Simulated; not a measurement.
The numbers below are computed, except where a source is named.
Task: The mean radii <r> (bohr) of the occupied orbitals of an atom or ion are listed with their occupations. Code: a radial shooting solver on a logarithmic mesh with Libxc functionals. Model: scalar-relativistic Kohn-Sham, r2SCAN, spin-polarised, spherical densities, finite nucleus; meta-GGA in the generalised Kohn-Sham scheme; Fermi nuclear charge, rms radius of each element as measured or else 0.836 A^(1/3) + 0.57 fm.

orbital  occ.      <r>
1s down     1  0.01301
1s up       1  0.01301
2s up       1  0.05458
2s down     1  0.05458
2p up       3  0.05131
2p down     3  0.05131
3s up       1   0.1408
3s down     1   0.1408
3p up       3   0.1458
3p down     3   0.1458
3d up       5   0.1329
3d down     5   0.1329
4s up       1   0.3039
4s down     1   0.3040
4p up       3   0.3284
4p down     3   0.3285
4d up       5   0.3403
4d down     5   0.3404
4f up       7   0.3340
4f down     7   0.3339
5s up       1   0.6295
5s down     1   0.6269
5p up       3   0.7093
5p down     3   0.7057
5d up       5   0.8267
5d down     5   0.8228
6s up       1    1.388
6s down     1    1.413
6p up       3    1.740
6p down     3    1.774
7s up       1    4.087
5f up       7    1.343
6d up       1    3.688

Name the element and its charge. Open shells, if any, are filled with parallel spins first.

Result: Z = 95, americium, charge 0: Am in [Rn] 5f7 7s1 6d1. The 1s radius gives Z: for a bare nucleus <r> = (2 gamma + 1)/(2Z) with gamma = sqrt(1 - (Z/c)^2), 0.01285 bohr for Z = 95, and screening makes it slightly larger (0.01301 here). The occupations add up to 95, and the charge is Z minus that.

Time and hardware: the calculation behind this took 0.38 s (wall time) on one thread (processor not recorded).
